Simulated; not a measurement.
## Which isomer of C3H6Be gives these data?

These gas-phase data were calculated for one isomer of C3H6Be at B3LYP/6-31G* (harmonic, unscaled wavenumbers; equilibrium rotational constants with average atomic masses):

```
rotational constants            : 15.98, 6.006, 4.486 GHz
all wavenumbers above 1500 cm⁻¹ : 3112, 3092, 3077, 3074, 3025, 2169, 1661, 1514
```

Candidates:

(1) `[BeH]/[CH]=C/C`, a singlet
(2) `[BeH][C](=C)C`, a singlet
(3) `[BeH]/[CH]=C\C`, a singlet

Q: Which candidate do the data belong to? Where the bands don't settle it, estimate the moments of inertia from typical bond lengths.

A: Candidate (3). The rotational constants decide: (1) would give 41.39, 4.14, 3.853 GHz; (2) would give 11.07, 8.058, 4.8 GHz.

The same quantities for all candidates:

```
     rotational constants (GHz)                           wavenumbers above 1500 cm⁻¹  E above the lowest, B3LYP/6-31G* (kcal/mol)
(1)          41.39, 4.14, 3.853  3125, 3099, 3075, 3071, 3028, 2170, 1665, 1511, 1506                                          0.0
(2)           11.07, 8.058, 4.8  3166, 3093, 3086, 3078, 3022, 2172, 1653, 1527, 1513                                          2.7
(3)         15.98, 6.006, 4.486        3112, 3092, 3077, 3074, 3025, 2169, 1661, 1514                                          0.7
```

Harmonic stretches to hydrogen usually lie a few per cent above observed fundamentals. Programs: an electronic-structure code.

Cost: 6 timed runs behind this (inputs of 10 atoms) took 29 s to 4 min of wall time each (median 2.2 min), on one thread of Intel Xeon at 2.5 GHz (Skylake/Cascade Lake). Launch command: `dft run input.yaml --threads 1 --pin off --max-ram 2610MiB --events-out events.jsonl --progress --plain --runs-dir runs`. The hosts were shared, and the program was a development build.
